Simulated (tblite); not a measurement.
Compound: C₇HF₃N (doublet state).
SMILES with atom numbers: `[N:1]#[C:2][C:3]#[C:4][C:5]#[C:6][CH:7][C:8]([F:9])([F:10])[F:11]` (hydrogens: H12 on C7)

The geometry is computed with GFN2-xTB (gas phase). This method treats the open shell by occupation alone, without spin polarisation.

Question: What internal coordinates does the optimisation give?

Answer: 
```
         bond  length (Å)   order
        N1≡C2       1.155  triple
        C2–C3       1.346  single
        C3≡C4       1.232  triple
        C4–C5       1.317  single
        C5≡C6       1.244  triple
        C6–C7       1.331  single
        C7–C8       1.494  single
C8–F9, C8–F10       1.340  single
       C8–F11       1.349  single
       C7–H12       1.079  single
```

Bonds in one row agree within 0.01 Å and their mean is given. Orders are formal, as drawn. A selection of angles:
```
     angle  degrees
  N1–C2–C3    179.9
  C2–C3–C4    179.6
  C3–C4–C5    179.7
  C4–C5–C6    178.7
  C5–C6–C7    178.4
  C6–C7–C8    122.0
  C7–C8–F9    113.4
 C7–C8–F10    111.6
 F9–C8–F10    107.1
F10–C8–F11    106.0
```

Dihedral angles: C6–C7–C8–F9 16° (synperiplanar). The mirror-image conformer, all signs reversed, is as good.

C7 (carbon bonded to 2 C and H) is planar (angles 122.3°, 122.0° and 115.7°, sum 360.0°, 0.01 Å off the plane of its three neighbours). The C–C distances run from 1.232 Å (C3≡C4, drawn triple) to 1.494 Å (C7–C8, drawn single), a spread of 0.262 Å.

Point group: C1 (no symmetry element, even within 0.4 Å). Its lowest GFN2-xTB frequency is 9 cm⁻¹, too small to tell a flat minimum from a shallow saddle. 2 starts were optimised and ended at 0.00 and 0.13 kcal/mol (GFN2-xTB); the lowest of these is shown.

Wall-clock times with 12 atoms in the input: GFN2-xTB harmonic vibrations run, 0.4 s; GFN2-xTB geometry optimisation, 0.54 s. They ran on one thread of Arm Neoverse V1. Each time covers all that its run computed. The hosts were shared with other jobs.
